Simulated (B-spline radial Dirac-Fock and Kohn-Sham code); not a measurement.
# Two-hole binding energies of Fm⁶⁺

System: the Fm⁶⁺ ion, [Rn] 5f8.

The run's input, task.json:

```json
{"items": [{
  "Z": 100,
  "q": 6,
  "cfg": [[1, 0, 2], [2, 0, 2], [2, 1, 6], [3, 0, 2], [3, 1, 6], [3, 2, 10], [4, 0, 2], [4, 1, 6], [4, 2, 10], [4, 3, 14], [5, 0, 2], [5, 1, 6], [5, 2, 10], [5, 3, 8], [6, 0, 2], [6, 1, 6]],
  "A": 257,
  "rrms": 5.8852,
  "do": ["binding", "quiet", "double"]
}]}
```

Launch: `python xray_run.py task.json out`

Calculated with a B-spline atomic structure program, using Dirac-Fock energy differences between relaxed states, corrected for Breit and QED terms. U is the two-hole binding energy less the two single-hole energies, the effective repulsion of the holes after relaxation. Each two-hole energy is an average over J within one jj subconfiguration.

| holes | E(a) (eV) | E(b) (eV) | E(ab) (eV) | U (eV) |
| --- | --- | --- | --- | --- |
| 1s⁻² | 142018.0 | 142018.0 | 286432.5 | 2396.6 |
| 1s⁻¹ 3d5/2⁻¹ | 142018.0 | 4596.0 | 146767.3 | 153.3 |
| 2s⁻¹ 2p3/2⁻¹ | 27684.9 | 20966.9 | 48967.6 | 315.9 |
| 2p1/2⁻¹ 2p3/2⁻¹ | 26741.1 | 20966.9 | 48095.5 | 387.5 |
| 2p3/2⁻² | 20966.9 | 20966.9 | 42285.0 | 351.3 |
| 2s⁻¹ 3p1/2⁻¹ | 27684.9 | 6886.9 | ? | ? |
| 4d3/2⁻¹ 4d5/2⁻¹ | 1172.6 | 1106.0 | 2324.6 | 46.1 |
| 4d5/2⁻² | 1106.0 | 1106.0 | 2256.9 | 45.0 |
| 4f5/2⁻¹ 4f7/2⁻¹ | 692.3 | 674.4 | 1415.4 | 48.8 |
| 4f7/2⁻² | 674.4 | 674.4 | 1396.1 | 47.4 |
| 5p1/2⁻² | 472.5 | 472.5 | 974.3 | 29.4 |
| 5p1/2⁻¹ 5p3/2⁻¹ | 472.5 | 376.1 | 874.6 | 26.1 |
| 5d3/2⁻² | 249.7 | 249.7 | 523.6 | 24.2 |
| 5d5/2⁻² | 235.1 | 235.1 | 493.9 | 23.8 |

**Question.** Give the missing two-hole energy and U.

**Answer.** E(ab) = 34740.1 eV and U = 168.3 eV.

Run: 93 s of CPU time on 1 thread of Neoverse-N1 (shared host), peak memory 0.62 GiB.
